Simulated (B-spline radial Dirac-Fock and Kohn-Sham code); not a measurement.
# Elastic scattering of 500 eV electrons by the free einsteinium atom

Level of theory: relativistic (Dirac) partial waves in the static field of the Dirac-Fock atom with Furness-McCarthy exchange, without polarisation or absorption potentials; a radial B-spline solver.

```csv
θ (°),dσ/dΩ (a₀²/sr),Sherman function
0,202,0.000
1,195,0.000
2,176,0.000
3,151,-0.001
5,95.6,-0.001
7,55.0,-0.002
10,24.2,0.000
15,8.77,0.013
20,4.94,0.035
25,3.38,0.047
30,2.06,0.045
40,0.256,-0.171
50,0.553,-0.057
60,1.07,0.066
70,0.530,0.180
80,0.0186,0.379
90,0.290,-0.321
100,0.566,-0.202
110,0.284,-0.223
120,0.00820,-0.264
130,0.131,0.206
140,0.200,0.111
150,0.0270,0.036
160,0.216,-0.077
170,0.966,-0.017
180,1.42,0.000
```

The total elastic cross section is 15.5 a₀², the first transport cross section 3.89 a₀² and the second, weighted with (3/2) sin²θ, 5.35 a₀². The mean deflection is ⟨1 − cos θ⟩ = 0.251, and 11 % of the collisions scatter beyond 90°.

On this grid of angles the cross section has minima near 40°, 80°, 120°, 150°, from interference among the few low partial waves with large phase shifts.

Values without a named source are computed, but for edge energies of neutral atoms, which are taken from tables.
